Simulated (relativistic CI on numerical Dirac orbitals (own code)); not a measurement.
## One change at a time: Cf XCIV

Base calculation: Dirac-Coulomb-Breit CI, orbitals from a KLI potential per configuration, QED by a radiative potential, unscaled Slater integrals.

Configurations in the expansion (outside the closed core 1s2): 2s2 2p, 2s 2p2, 2p3, 2s2 3s, 2s2 3p, 2p2 3s, 2s2 3d, 2p2 3p, 2p2 3d, 2s 2p 3s, 2s 2p 3p, 2s 2p 3d, 2s2 4s, 2s2 4p, 2s2 4d, 2s2 4f. Levels of other configurations are missing.

Variants: (1) only the first 3 configurations; (2) non-relativistic limit. Shifts of the energy above 2s2 2p 2P°_1/2, in eV, for the lowest level and the first level of each name with at least 55 % of one term (blank where a level changes its place among those of its configuration and J or its character, or is not in the variant):

```tsv
Level	Base	Δ(1)	Δ(2)
2s2 2p 2P°_1/2	0.0	0.0	0.0
2s2 2p 2P°_3/2	5607.3	-0.6	-5607.3
2s 2p2 4P_3/2	5932.4	-0.8	-5774.1
2s 2p2 2D_5/2	5974.6	-0.6	
2s 2p2 2D_3/2	6093.0	-0.1	-5803.1
2s 2p2 2P_1/2	6094.7	-0.2	
2s 2p2 4P_5/2	11560.5	-1.0	
2s 2p2 2S_1/2	11726.5	-0.9	
2s 2p2 2P_3/2	11727.5	-0.4	-11338.4
2p3 4S°_3/2	12088.1	-0.8	
2p3 2D°_5/2	12106.8	-0.6	-11522.0
2p3 2P°_1/2	12199.5	-0.5	-11541.3
2s2 3s 2S_1/2	21260.8		-4211.5
2s2 3p 2P°_1/2	21403.9		-4264.7
2s 2p 3s 4P°_1/2	21568.6		-4350.6
2s 2p 3s 4P°_3/2	21602.4		-4384.4
2s 2p 3s 2P°_1/2	21659.1		-4395.3
2s 2p 3p 4D_1/2	21687.4		
2s2 3p 2P°_3/2	23061.2		-5922.0
2s2 3d 2D_3/2	23136.4		-5908.1
2s 2p 3d 4F°_3/2	23429.4		-6058.5
2s2 3d 2D_5/2	23527.5		-6299.2
```

At this charge energies of transitions that change n are usually good to better than 1 %, and those within a shell (Δn = 0) to a few per cent.

Ionisation energy from the two ground configurations alone: base 37108.6 eV. The NIST ASD value (theoretical) is 37100 eV.

LS names give the leading component of a level, which can be under half, so a name can repeat, a term be missing and a line seem to break the LS rules.

Run times: 3 timed runs behind this took 0.07 to 0.69 s of wall time each, on one thread (processor not recorded).
